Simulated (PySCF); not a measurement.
Ionisation energy of Pu⁸¹⁺ by level of theory

Pu⁸¹⁺ [Ne] 3s2 3p1 [3p1/2^1, M_J = 1/2] → Pu⁸²⁺ [Ne] 3s2, as a difference of total energies. Calculation: PySCF 2.14, in an even-tempered Gaussian basis (17 s from 34 bohr⁻², ratio 2.4; 15 p from 44 bohr⁻², ratio 2.4; 4 d from 140 bohr⁻², ratio 2.6; 4 f from 210 bohr⁻², ratio 2.6); the two-component X2C-1e Hamiltonian. Correlated levels: 1s2 frozen; the 50 highest virtual spinors dropped. "Screened" scales the spin-orbit matrix elements by Boettger's factors to mimic the two-electron term; Breit and QED terms are absent.

| method | ionisation energy (eV) |
| --- | --- |
| GHF (spin-free) | 11402.2 |
| GMP2 (spin-free) | 11403.0 |
| GHF (screened spin-orbit) | 12278.4 |
| GMP2 (screened spin-orbit) | 12278.2 |

Breit and QED terms and the two-electron picture change are absent.

The spin-free rows lack the spin-orbit shift.

For comparison: 12260 ± 160 eV (theoretical estimate listed by NIST; NIST Atomic Spectra Database, ionization energies).
